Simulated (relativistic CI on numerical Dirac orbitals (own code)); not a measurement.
# Inner-shell lines of Db¹⁰¹⁺

Method of calculation: Dirac-Coulomb-Breit CI, orbitals from a KLI potential per configuration, QED by a radiative potential, unscaled Slater integrals (own radial code, finite nucleus).

Configuration list: 1s²2s², 1s2s²2p, 1s2s²3p, 1s²2s2p, 1s2s2p², 1s2s2p3p. Levels of other configurations are missing.

The table holds the strongest lines. The upper levels have an inner-shell vacancy. Auger decay, open to those above the ionisation limit, is not computed, and radiative decays to configurations outside the model are missing too. Absolute energies can be off by a few tenths of a per cent, so close lines can change order. LS names give the leading component, which can be well under half, for lower levels too. Brackets number the levels in order of energy.

```tsv
λ (Å)	Upper	Lower	A (s⁻¹)	gA (s⁻¹)
0.0945566	1s2s2p² ⁵P1 [8]	1s²2s2p ³P°1 [3]	5.14e+16	1.54e+17
0.0945277	1s2s2p² ⁵P1 [8]	1s²2s2p ³P°0 [2]	2.60e+16	7.80e+16
0.0944802	1s2s2p² ³D3 [10]	1s²2s2p ³P°2 [4]	5.15e+16	3.61e+17
0.0944612	1s2s²2p ³P°1 [6]	1s²2s² ¹S0 [1]	5.25e+16	1.57e+17
0.0944574	1s2s2p² ³D2 [15]	1s²2s2p ¹P°1 [5]	3.35e+16	1.67e+17
0.0944477	1s2s2p² ⁵P2 [12]	1s²2s2p ³P°2 [4]	3.87e+16	1.93e+17
0.0944011	1s2s2p² ³D1 [17]	1s²2s2p ¹P°1 [5]	3.14e+16	9.42e+16
0.094377	1s2s2p² ⁵P1 [14]	1s²2s2p ³P°2 [4]	2.94e+16	8.81e+16
0.0942111	1s2s2p² ¹D2 [18]	1s²2s2p ¹P°1 [5]	1.55e+16	7.73e+16
0.0889253	1s2s2p² ⁵P1 [14]	1s²2s2p ³P°1 [3]	4.69e+16	1.41e+17
0.0889002	1s2s2p² ³D2 [15]	1s²2s2p ³P°1 [3]	3.42e+16	1.71e+17
0.0888812	1s2s2p² ³P0 [16]	1s²2s2p ³P°1 [3]	7.93e+16	7.93e+16
0.0888249	1s2s2p² ³D1 [17]	1s²2s2p ³P°0 [2]	5.62e+16	1.69e+17
0.0888016	1s2s2p² ⁵P3 [20]	1s²2s2p ³P°2 [4]	2.07e+16	1.45e+17
0.0887364	1s2s²2p ¹P°1 [13]	1s²2s² ¹S0 [1]	8.03e+16	2.41e+17
0.0887202	1s2s2p² ¹P1 [23]	1s²2s2p ¹P°1 [5]	1.01e+17	3.04e+17
0.0886997	1s2s2p² ³P2 [21]	1s²2s2p ³P°2 [4]	9.31e+16	4.65e+17
0.088682	1s2s2p² ¹D2 [18]	1s²2s2p ³P°1 [3]	3.06e+16	1.53e+17
0.0886594	1s2s2p² ³S1 [22]	1s²2s2p ³P°2 [4]	5.01e+16	1.50e+17
0.0885811	1s2s2p² ³P2 [24]	1s²2s2p ¹P°1 [5]	2.75e+16	1.37e+17
```

Timing: the calculation behind this took 0.52 s of wall time on one thread (processor not recorded).
